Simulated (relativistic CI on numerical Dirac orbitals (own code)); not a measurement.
Method of calculation: Dirac-Coulomb-Breit CI, separate exchange-only KLI orbitals for each configuration, QED by a radiative potential, unscaled Slater integrals (own radial code, finite nucleus).

CI space (outside the closed core [Ar] 3d10): 4s²4p⁶4d¹⁰4f³, 4s²4p⁶4d⁹4f⁴, 4s²4p⁶4d¹⁰4f²5s, 4s²4p⁵4d¹⁰4f⁴, 4s²4p⁶4d¹⁰4f²5p, 4s²4p⁶4d¹⁰4f5s², 4s²4p⁴4d¹⁰4f⁵, 4s4p⁶4d¹⁰4f⁴, 4s²4p⁶4d⁹4f³5s, 4s²4p⁶4d¹⁰4f5s5p, 4s²4p⁶4d¹⁰4f²5d, 4s²4p⁶4d⁹4f²5s², 4s²4p⁶4d⁹4f³5p, 4s²4p⁶4d¹⁰4f5s5d, 4s²4p⁶4d¹⁰4f5p², 4s²4p⁶4d¹⁰4f²5f, 4s²4p⁶4d¹⁰4f²5g, 4p⁶4d¹⁰4f⁵, 4s²4p⁶4d¹⁰4f5p5d, 4s²4p⁵4d¹⁰4f³5s, 4s²4p⁶4d¹⁰4f²6s, 4s²4p⁵4d¹⁰4f²5s², 4s²4p⁶4d¹⁰4f5d², 4s²4p⁶4d¹⁰4f²6p, 4s²4p⁶4d¹⁰4f²6d, 4s²4p⁶4d¹⁰4f²6g, 4s4p⁶4d¹⁰4f²5s², 4s²4p⁶4d¹⁰4f²7s, 4p⁶4d¹⁰4f⁴5s. Levels of other configurations are missing.

At this charge energies of transitions that change n are usually good to better than 1 %, and those within a shell (Δn = 0) to a few per cent.

Outline of the computed level scheme of Cn LXIV. Lowest level of each configuration: 4s²4p⁶4d¹⁰4f³ ⁴I°9/2 at 0.000 eV; 4s²4p⁶4d⁹4f⁴ ⁴H9/2 at 403.488 eV.

Some strong electric-dipole decays among the lowest 45 levels: 4s²4p⁶4d⁹4f⁴ ⁴H9/2 → 4s²4p⁶4d¹⁰4f³ ⁴I°9/2 (9.8e+09 s⁻¹); 4s²4p⁶4d⁹4f⁴ ⁴G5/2 → 4s²4p⁶4d¹⁰4f³ ²D°3/2 (6.1e+09 s⁻¹); 4s²4p⁶4d⁹4f⁴ ⁴H7/2 → 4s²4p⁶4d¹⁰4f³ ²F°5/2 (4.6e+09 s⁻¹); 4s²4p⁶4d⁹4f⁴ ⁴I11/2 → 4s²4p⁶4d¹⁰4f³ ⁴I°9/2 (3.8e+09 s⁻¹).

LS names give the leading component of a level, which can be under half, so a name can repeat, a term be missing and a line seem to break the LS rules.

Cost: the calculation behind this needed 22 s on one thread (processor not recorded).
